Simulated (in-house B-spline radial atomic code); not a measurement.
Whole-atom quantities along the 104-electron series, configuration 1s2 2s2 2p6 3s2 3p6 3d10 4s2 4p6 4d10 4f14 5s2 5p6 5d10 5f14 6s2 6p6 6d3/2(4). Breit and QED terms are first order and not part of the total energy; the density at the nucleus is averaged over the nuclear charge. Computed with a radial B-spline atomic code at the basis-set limit: Dirac-Hartree-Fock, jj configuration that fills j = l - 1/2 first, finite nuclei.

For ions that NIST doesn't list, the configuration is carried over from the isoelectronic series.

```
  ion    Z  E/Z² (Eh)  Σ<r²> (bohr²)  n(0)/Z³ (bohr⁻³)  Lamb diamagnetic shielding (ppm)  repulsion over attraction  Breit energy (eV)  vacuum polarisation (eV)
 Bh3+  107    -3.6482         51.689            15.406                           18749.1                    0.12764            1752.47                   -567.17
 Hs4+  108          ?              ?                 ?                                 ?                          ?                  ?                         ?
 Mt5+  109    -3.6967         43.601            17.259                           19500.9                    0.12506            1884.45                   -646.68
 Ds6+  110    -3.7214         40.586            18.258                           19890.8                    0.12371            1953.82                    -690.7
 Rg7+  111    -3.7464         37.995            19.421                           20292.5                    0.12233             2025.7                   -738.55
 Cn8+  112    -3.7718         35.728            20.612                           20704.5                    0.12092            2100.03                   -789.65
Fl10+  114    -3.8236         31.913            23.287                           21565.3                    0.11803            2256.73                   -903.94
Mc11+  115    -3.8501         30.284            24.842                           22016.7                    0.11654            2339.45                   -968.23
Lv12+  116          ?              ?                 ?                                 ?                          ?                  ?                         ?
Ts13+  117          ?              ?                 ?                                 ?                          ?                  ?                         ?
Og14+  118    -3.9323         26.196            30.133                             23460                    0.11195            2606.34                   -1192.2
```

(1) Fill in the row of Hs4+.

(2) Fill in the row of Lv12+.

(3) Fill in the row of Ts13+.

(4) With what power of Z does the column «Breit energy (eV)» change over this range?

Results:

(1) E/Z² (Eh): -3.6724; Σ<r²> (bohr²): 47.203; n(0)/Z³ (bohr⁻³): 16.37; Lamb diamagnetic shielding (ppm): 19121.4; repulsion over attraction: 0.12636; Breit energy (eV): 1817.44; vacuum polarisation (eV): -605.91.

(2) E/Z² (Eh): -3.877; Σ<r²> (bohr²): 28.801; n(0)/Z³ (bohr⁻³): 26.437; Lamb diamagnetic shielding (ppm): 22481.3; repulsion over attraction: 0.11503; Breit energy (eV): 2425.1; vacuum polarisation (eV): -1036.98.

(3) E/Z² (Eh): -3.9044; Σ<r²> (bohr²): 27.444; n(0)/Z³ (bohr⁻³): 28.214; Lamb diamagnetic shielding (ppm): 22962.3; repulsion over attraction: 0.1135; Breit energy (eV): 2514.03; vacuum polarisation (eV): -1111.6.

(4) A fit of the logarithm of its size against log Z from Z = 107 to 118 has slope 4.05.

Time and hardware: 11 timed runs behind this took 1.1 to 1.9 s of wall time each (median 1.4 s), on one thread (processor not recorded).
